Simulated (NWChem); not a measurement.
System: CH7AlO2; SMILES of its parts CO.[AlH2][OH]

NWChem input:

```
start job
memory heap 200 mb stack 900 mb global 1100 mb
geometry units angstroms noautoz
  Al    -0.630731    -0.894560    -0.010560
  H     -1.234103    -1.307778    -1.435328
  H     -1.536420    -1.060660     1.301028
  O      1.094879    -1.046758     0.165855
  H      1.611306    -1.610239    -0.411905
  C      0.547810     1.912368    -0.060909
  O     -0.624787     1.099569     0.009362
  H      0.429667     2.682485    -0.837131
  H      1.368472     1.226275    -0.301687
  H      0.750635     2.379153     0.913831
  H     -1.337024     1.525025     0.500582
end
basis spherical
  * library def2-svp
end
dft
  xc xwpbe 1.00 cpbe96 1.0 hfexch 1.00
  cam 0.3 cam_alpha 0.0 cam_beta 1.0
  iterations 150
  vectors input atomic output neutral.movecs
end
task dft energy
charge 1
dft
  odft
  mult 2
  vectors input atomic output cation.movecs
end
task dft energy
```

Output (shortened):

```
             Northwest Computational Chemistry Package (NWChem) 7.3.0
             --------------------------------------------------------

 C1  symmetry detected

                             Geometry "geometry" -> ""
                             -------------------------

 Output coordinates in angstroms (scale by  1.889725989 to convert to a.u.)

  No.       Tag          Charge          X              Y              Z
 ---- ---------------- ---------- -------------- -------------- --------------
    1 Al                  13.0000    -0.58062073    -1.00624343    -0.03147761
    2 H                    1.0000    -1.20709659    -1.40648618    -1.44996429
    3 H                    1.0000    -1.45088002    -1.22030760     1.29703665
    4 O                    8.0000     1.15185972    -1.11894115     0.10204039
    5 H                    1.0000     1.66813245    -1.65805877    -0.49865002
    6 C                    6.0000     0.52763224     1.82953953    -0.05266860
    7 O                    8.0000    -0.62282388     0.98665133     0.02828908
    8 H                    1.0000     0.37251945     2.61145993    -0.81036185
    9 H                    1.0000     1.35888322     1.16886290    -0.32600352
   10 H                    1.0000     0.74189643     2.28214072     0.92630398
   11 H                    1.0000    -1.33346565     1.38463504     0.54422383

 Effective nuclear repulsion energy (a.u.)     175.2905333152

  pbe96 is a nonlocal functional; adding pw91lda local functional.

                                 NWChem DFT Module
                                 -----------------

 Summary of "ao basis" -> "ao basis" (spherical)
 ------------------------------------------------------------------------------
       Tag                 Description            Shells   Functions and Types
 ---------------- ------------------------------  ------  ---------------------
 Al                         def2-svp                 8       18   4s3p1d
 H                          def2-svp                 3        5   2s1p
 O                          def2-svp                 6       14   3s2p1d
 C                          def2-svp                 6       14   3s2p1d

            General Information
            -------------------
          SCF calculation type: DFT
          Wavefunction type:  closed shell.
          No. of atoms     :    11
          No. of electrons :    42
           Alpha electrons :    21
            Beta electrons :    21
          Charge           :     0
          Spin multiplicity:     1
          Use of symmetry is: off; symmetry adaption is: off
          Maximum number of iterations: 150
          AO basis - number of functions:    95
                     number of shells:    47
          Convergence on energy requested:  1.00D-06
          Convergence on density requested:  1.00D-05
          Convergence on gradient requested:  5.00D-04

              XC Information
              --------------
                     Hartree-Fock (Exact) Exchange  1.000
                     LC-wPBE(h)Exchange Functional  1.000
            Perdew 1991 LDA Correlation Functional  1.000 local
           PerdewBurkeErnz. Correlation Functional  1.000 non-local

           Range-Separation Parameters
           ---------------------------
           Alpha           :  0.00
           Beta            :  1.00
           Gamma           :  0.30
           Short-Range HF  :     F

             Grid Information
             ----------------
          Grid used for XC integration:  medium
          Radial quadrature: Mura-Knowles
          Angular quadrature: Lebedev.
          Tag              B.-S. Rad. Rad. Pts. Rad. Cut. Ang. Pts.
          ---              ---------- --------- --------- ---------
          Al                  1.25       88          10.0       590
          H                   0.35       45          12.0       434
          O                   0.60       49          10.0       434
          C                   0.70       49          11.0       434
          Grid pruning is: on
          Number of quadrature shells:   550
          Spatial weights used:  Erf1

      Superposition of Atomic Density Guess
      -------------------------------------

 Sum of atomic energies:        -432.29348853

      Non-variational initial energy
      ------------------------------

 Total energy =    -433.713382
 1-e energy   =    -944.448788
 2-e energy   =     335.444873
 HOMO         =      -0.341345
 LUMO         =       0.043621

   convergence    iter        energy       DeltaE   RMS-Dens  Diis-err
 ---------------- ----- ----------------- --------- --------- ---------
 d= 0,ls=0.0,diis     1   -434.6549164978 -6.10D+02  1.16D-02  8.77D-01
 d= 0,ls=0.0,diis     2   -434.6707330251 -1.58D-02  5.59D-03  8.84D-01
 d= 0,ls=0.0,diis     3   -434.7494900044 -7.88D-02  9.19D-04  1.60D-02
 d= 0,ls=0.0,diis     4   -434.7510861172 -1.60D-03  2.34D-04  1.05D-03
 d= 0,ls=0.0,diis     5   -434.7512009605 -1.15D-04  7.82D-05  1.21D-04
  Resetting Diis
 d= 0,ls=0.0,diis     6   -434.7512139660 -1.30D-05  3.03D-05  1.24D-05
 d= 0,ls=0.0,diis     7   -434.7512154599 -1.49D-06  1.24D-05  1.12D-06
 d= 0,ls=0.0,diis     8   -434.7512155369 -7.70D-08  4.93D-06  9.01D-07

         Total DFT energy =     -434.751215536890
      One electron energy =     -948.545830669573
           Coulomb energy =      382.122954191612
    Exchange-Corr. energy =      -43.618872374098
 Nuclear repulsion energy =      175.290533315170

 Numeric. integr. density =       41.999984790414

                       DFT Final Molecular Orbital Analysis
                       ------------------------------------

 Vector   19  Occ=2.000000D+00  E=-3.894566D-01
              MO Center=  2.9D-01, -1.1D+00,  4.2D-01, r^2= 2.6D+00
   Bfn.  Coefficient  Atom+Function         Bfn.  Coefficient  Atom+Function
  ----- ------------  ---------------      ----- ------------  ---------------
    34      0.390992   4 O  pz               37      0.289909   4 O  pz
    32      0.248118   4 O  px               24      0.242604   3 H  s
    13      0.181675   1 Al pz               35      0.171563   4 O  px
     8     -0.134390   1 Al px               10      0.126061   1 Al pz
    33     -0.122481   4 O  py               67     -0.093750   7 O  pz

 Vector   20  Occ=2.000000D+00  E=-3.733424D-01
              MO Center=  6.8D-01, -1.0D+00, -9.9D-02, r^2= 2.1D+00
   Bfn.  Coefficient  Atom+Function         Bfn.  Coefficient  Atom+Function
  ----- ------------  ---------------      ----- ------------  ---------------
    33      0.462919   4 O  py               36      0.351475   4 O  py
    32      0.277188   4 O  px               35      0.197534   4 O  px
    19      0.163927   2 H  s                20      0.128272   2 H  s
    82      0.119363   9 H  s                 8     -0.102507   1 Al px
    50     -0.096621   6 C  s                34     -0.094186   4 O  pz

 Vector   21  Occ=2.000000D+00  E=-3.369390D-01
              MO Center= -6.7D-01, -1.2D+00, -8.6D-02, r^2= 3.3D+00
   Bfn.  Coefficient  Atom+Function         Bfn.  Coefficient  Atom+Function
  ----- ------------  ---------------      ----- ------------  ---------------
    19      0.293852   2 H  s                25     -0.294471   3 H  s
    20      0.286388   2 H  s                34      0.274771   4 O  pz
    24     -0.270061   3 H  s                37      0.207078   4 O  pz
    10     -0.193041   1 Al pz                7      0.118399   1 Al pz
    33     -0.113819   4 O  py               67      0.100200   7 O  pz

 Vector   22  Occ=0.000000D+00  E= 9.063448D-02
              MO Center= -1.0D+00,  7.5D-01,  3.7D-01, r^2= 4.8D+00
   Bfn.  Coefficient  Atom+Function         Bfn.  Coefficient  Atom+Function
  ----- ------------  ---------------      ----- ------------  ---------------
    92     -0.814956  11 H  s                64      0.794502   7 O  s
    50      0.532388   6 C  s                12     -0.527067   1 Al py
    87     -0.399371  10 H  s                77     -0.219096   8 H  s
    63      0.211170   7 O  s                55      0.200368   6 C  py
     4     -0.185931   1 Al s                68     -0.164505   7 O  px

 Vector   23  Occ=0.000000D+00  E= 1.175152D-01
              MO Center=  1.9D-01, -7.1D-01, -2.6D-02, r^2= 7.4D+00
   Bfn.  Coefficient  Atom+Function         Bfn.  Coefficient  Atom+Function
  ----- ------------  ---------------      ----- ------------  ---------------
    50      1.075076   6 C  s                87     -0.657762  10 H  s
    11     -0.637202   1 Al px                4     -0.579897   1 Al s
    31      0.547723   4 O  s                12      0.506440   1 Al py
    77     -0.480728   8 H  s                92     -0.384565  11 H  s
    82     -0.331120   9 H  s                20      0.171993   2 H  s

 Vector   24  Occ=0.000000D+00  E= 1.550101D-01
              MO Center= -1.0D+00, -1.2D+00, -7.2D-03, r^2= 5.6D+00
   Bfn.  Coefficient  Atom+Function         Bfn.  Coefficient  Atom+Function
  ----- ------------  ---------------      ----- ------------  ---------------
    11      0.991422   1 Al px               12      0.875904   1 Al py
    25      0.743372   3 H  s                20      0.668077   2 H  s
     4     -0.642642   1 Al s                92     -0.510219  11 H  s
    50     -0.379392   6 C  s                31     -0.376187   4 O  s
    64      0.262055   7 O  s                69      0.205257   7 O  py

     Multipole analysis of the density
     ---------------------------------

     L   x y z        total         alpha         beta         nuclear
     -   - - -        -----         -----         ----         -------
     0   0 0 0     -0.000000    -21.000000    -21.000000     42.000000

     1   1 0 0      0.264251      0.132125      0.132125     -0.000000
     1   0 1 0      1.672944      0.836472      0.836472      0.000000
     1   0 0 1     -0.072074     -0.036037     -0.036037      0.000000

     2   2 0 0    -24.361716    -66.513066    -66.513066    108.664415
     2   1 1 0     -3.491963     -4.014488     -4.014488      4.537013
     2   1 0 1     -2.483489      0.323410      0.323410     -3.130310
     2   0 2 0    -19.620706   -139.400819   -139.400819    259.180931
     2   0 1 1      2.045266     -0.400562     -0.400562      2.846391
     2   0 0 2    -26.973197    -24.324351    -24.324351     21.675505

                                 NWChem DFT Module
                                 -----------------

            General Information
            -------------------
          SCF calculation type: DFT
          Wavefunction type:  spin polarized.
          No. of atoms     :    11
          No. of electrons :    41
           Alpha electrons :    21
            Beta electrons :    20
          Charge           :     1
          Spin multiplicity:     2
          Use of symmetry is: off; symmetry adaption is: off
          Maximum number of iterations: 150
          This is a Direct SCF calculation.
          AO basis - number of functions:    95
                     number of shells:    47
          Convergence on energy requested:  1.00D-06
          Convergence on density requested:  1.00D-05
          Convergence on gradient requested:  5.00D-04

              XC Information
              --------------
                     Hartree-Fock (Exact) Exchange  1.000
                     LC-wPBE(h)Exchange Functional  1.000
            Perdew 1991 LDA Correlation Functional  1.000 local
           PerdewBurkeErnz. Correlation Functional  1.000 non-local

           Range-Separation Parameters
           ---------------------------
           Alpha           :  0.00
           Beta            :  1.00
           Gamma           :  0.30
           Short-Range HF  :     F

             Grid Information
             ----------------
          Grid used for XC integration:  medium
          Radial quadrature: Mura-Knowles
          Angular quadrature: Lebedev.
          Tag              B.-S. Rad. Rad. Pts. Rad. Cut. Ang. Pts.
          ---              ---------- --------- --------- ---------
          Al                  1.25       88          10.0       590
          H                   0.35       45          12.0       434
          O                   0.60       49          10.0       434
          C                   0.70       49          11.0       434
          Grid pruning is: on
          Number of quadrature shells:   550
          Spatial weights used:  Erf1

      Superposition of Atomic Density Guess
      -------------------------------------

 Sum of atomic energies:        -432.29348853

 Renormalizing density from      42.00 to     41

      Non-variational initial energy
      ------------------------------

 Total energy =    -427.009911
 1-e energy   =    -921.961912
 2-e energy   =     319.661468
 HOMO         =      -0.577830
 LUMO         =      -0.200409

   convergence    iter        energy       DeltaE   RMS-Dens  Diis-err
 ---------------- ----- ----------------- --------- --------- ---------
 d= 0,ls=0.0,diis     1   -434.1296467178 -6.09D+02  1.04D-02  6.38D-01
                                                     1.14D-02  6.15D-01
 d= 0,ls=0.0,diis     2   -433.7014744532  4.28D-01  7.01D-03  1.74D+00
                                                     8.62D-03  1.35D+00
 d= 0,ls=0.0,diis     3   -434.3752634036 -6.74D-01  1.32D-03  5.40D-02
                                                     1.67D-03  5.60D-02
 d= 0,ls=0.0,diis     4   -434.3972920816 -2.20D-02  5.26D-04  9.23D-03
                                                     5.11D-04  8.84D-03
 d= 0,ls=0.0,diis     5   -434.4008465573 -3.55D-03  1.91D-04  3.42D-04
                                                     2.05D-04  2.92D-04
  Resetting Diis
 d= 0,ls=0.0,diis     6   -434.4011076500 -2.61D-04  1.01D-04  1.01D-04
                                                     1.20D-04  6.61D-05
 d= 0,ls=0.0,diis     7   -434.4011911139 -8.35D-05  6.71D-05  2.56D-05
                                                     5.89D-05  1.43D-05
 d= 0,ls=0.0,diis     8   -434.4012080620 -1.69D-05  1.76D-05  1.38D-05
                                                     3.83D-05  2.68D-05
 d= 0,ls=0.0,diis     9   -434.4012212062 -1.31D-05  3.62D-05  5.35D-06
                                                     5.16D-05  3.11D-06
 d= 0,ls=0.0,diis    10   -434.4012329003 -1.17D-05  2.74D-05  1.38D-06
                                                     4.48D-05  1.24D-06
 d= 0,ls=0.0,diis    11   -434.4012387882 -5.89D-06  2.30D-05  4.35D-07
                                                     3.94D-05  4.35D-07
 d= 0,ls=0.0,diis    12   -434.4012415051 -2.72D-06  9.21D-06  7.32D-08
                                                     1.78D-05  1.03D-07
 d= 0,ls=0.0,diis    13   -434.4012419753 -4.70D-07  2.09D-06  4.02D-08
                                                     4.67D-06  3.69D-08

         Total DFT energy =     -434.401241975257
      One electron energy =     -939.259768681622
           Coulomb energy =      372.841014111715
    Exchange-Corr. energy =      -43.273020720521
 Nuclear repulsion energy =      175.290533315170

 Numeric. integr. density =       40.999984795142

                    DFT Final Alpha Molecular Orbital Analysis
                    ------------------------------------------

 Vector   19  Occ=1.000000D+00  E=-6.351372D-01
              MO Center=  5.3D-01, -8.9D-01, -1.1D-01, r^2= 2.9D+00
   Bfn.  Coefficient  Atom+Function         Bfn.  Coefficient  Atom+Function
  ----- ------------  ---------------      ----- ------------  ---------------
    34      0.418273   4 O  pz               32      0.303233   4 O  px
    37      0.286611   4 O  pz               19      0.244956   2 H  s
    35      0.204120   4 O  px               20      0.180140   2 H  s
    67     -0.125300   7 O  pz               31      0.120068   4 O  s
    25     -0.118423   3 H  s                53      0.103580   6 C  pz

[...]
```

Level: LC-wPBE (HJS exchange hole, range parameter 0.3 per bohr)/def2-SVP, vertical spin-unrestricted ions. The geometry was optimised at PBE0/def2-SVP.
